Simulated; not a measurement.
One group Y is varied and pulled off as a radical: football cage [(HSn)11(YSn)O14(OH)6]2+, six-coordinate site. Gas-phase values, no solvent. Each species was relaxed from one start; no search for lower structures was made at this level. In the def2 sets, heavy atoms carry core potentials. Strings in code marks are SMILES.

Calculation: the program with PBE-D3(BJ)/def2-SVP. All candidates: charge +2, multiplicity 1.

The LUMO is -8.19 eV and the vertical electron affinity (Delta-SCF) comes out as 6.76 eV. The HOMO is -10.23 eV.

Problem. Identify which member has these values.
A. football cage [(HSn)11(2,2,2-trifluoroethylSn)O14(OH)6]2+, six-coordinate site
B. football cage [(HSn)11(methylSn)O14(OH)6]2+, six-coordinate site
C. football cage [(HSn)11(but-3-enylSn)O14(OH)6]2+, six-coordinate site
D. football cage [(HSn)11(cyclopentylSn)O14(OH)6]2+, six-coordinate site

Solution. C, football cage [(HSn)11(but-3-enylSn)O14(OH)6]2+, six-coordinate site. The others give football cage [(HSn)11(2,2,2-trifluoroethylSn)O14(OH)6]2+, six-coordinate site: -8.32 eV, 6.86 eV, -12.06 eV; football cage [(HSn)11(methylSn)O14(OH)6]2+, six-coordinate site: -8.25 eV, 6.78 eV, -11.93 eV; football cage [(HSn)11(cyclopentylSn)O14(OH)6]2+, six-coordinate site: -8.16 eV, 6.72 eV, -11.34 eV
